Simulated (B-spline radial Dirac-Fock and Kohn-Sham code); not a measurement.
Subshell cross sections of At⁷⁺, photon energy 404 eV

System: the At⁷⁺ ion in the configuration [Xe] 4f14 5d10.

Calculated with an atomic code on a B-spline grid, using a relativistic central-field model (Hartree-Slater potential of the initial state, Latter tail, multipole expansion of the photon field, Dirac-Fock thresholds). The asymmetry parameter β is from the dipole term alone. Kinetic energies are from the vacuum level.

The last column is dσ/dΩ = σ/(4π) · [1 − (β/2) P₂(cos θ)] at θ = 0° from the beam of unpolarised light.

| subshell | electrons | binding (eV) | kinetic (eV) | σ (kb) | β | dσ/dΩ (kb/sr) |
| --- | --- | --- | --- | --- | --- | --- |
| 4f5/2 | 6 | 302.9 | 101.1 | 1870 | 0.32 | 125 |
| 4f7/2 | 8 | 296.6 | 107.4 | 2580 | 0.31 | 174 |
| 5s | 2 | 294.0 | 110.0 | 44.5 | 1.43 | 1.01 |
| 5p1/2 | 2 | 242.2 | 161.8 | 31.3 | 0.00 | 2.49 |
| 5p3/2 | 4 | 212.2 | 191.8 | 126 | 0.30 | 8.51 |
| 5d3/2 | 4 | 134.3 | 269.7 | 69.9 | -0.32 | 6.44 |
| 5d5/2 | 6 | 130.2 | 273.8 | 118 | 0.09 | 8.95 |

Branching ratios of the spin-orbit partners (statistical value in brackets): 4f 1.38 (1.33), 5p 4.02 (2.00), 5d 1.69 (1.50).

Run: 3.9 s of CPU time on 1 thread of Neoverse-V1 (shared host), peak memory 0.38 GiB.
